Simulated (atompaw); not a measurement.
**Ti (Z = 22): PAW (atompaw) pseudisation with PBE, scalar-relativistic reference atom.**

The input file (atompaw 4.2.0.5):

```
Ti 22
GGA-PBE scalarrelativistic loggrid 1500 logderivrange -2 5 176
4 4 3 0 0 0
4 0 1.5
4 1 0
3 2 2.5
0 0 0
c
c
c
v
c
c
v
v
2
3.00 2.40 2.15 2.65
y
0.3
n
y
0.95
n
y
1.65
n
modrrkj vanderbiltortho sinc
bessel
3.00
3.00
3.00
3.00
3.00
3.00
PWSCFOUT
UPFDX 0.0125d0 UPFXMIN -7.d0 UPFZMESH 22.d0
END
```

Command:

```bash
atompaw < Ti.input > Ti.log
```

The program printed (summary file):

```
[... start of the log left out ...]
   Valence                  :      -87.04276174556355

 PAW parameters:
       lmax =            2
         rc =    3.0211434265626753
        irc =         1100
   rc_shape =    2.4019106475939962
    rc_vloc =    2.1592657774775876
    rc_core =    2.6500200724104848
   Vloc: truncated form - Vps(r)=A.sin(qr)/r for r<rc
   Projector type: modified RKKJ projectors + Vanderbilt ortho.
   Sinc^2 compensation charge shape zeroed at   2.4019E+00

 Number of basis functions     6
 No.   n  nodes  l      Energy         Cp coeff         Occ
  1    4    3    0   -0.2971034E+00 -0.2926473E+01  0.1500000E+01
  2  999    4    0    0.3000000E+00  0.4083949E+00  0.0000000E+00
  3    4    2    1   -0.9237949E-01 -0.1436331E+02  0.0000000E+00
  4  999    3    1    0.9500000E+00  0.1596811E+00  0.0000000E+00
  5    3    0    2   -0.2121586E+00  0.3495656E+01  0.2500000E+01
  6  999    1    2    0.1650000E+01  0.3326919E+00  0.0000000E+00

 Eigenvalues of overlap operator (in the basis of projectors):
    1       -7.86842815E-02
    2       -1.45900323E-02
    3        1.21781430E+00
    4        1.33559355E+00
    5        8.07310760E+00
    6        1.80471004E+01

The overlap operator has at least one negative eigenvalue!
It might be not positive definite...
Program is stopping.
This probably means that your projectors are too similar
or that your PAW basis is incomplete.
Advice: try to change your input parameters (f.i. : reference energies).
```

The run stopped because the overlap operator built from these waves and projectors is not positive definite.

The run took about 5.6 s on one core of a shared server CPU.
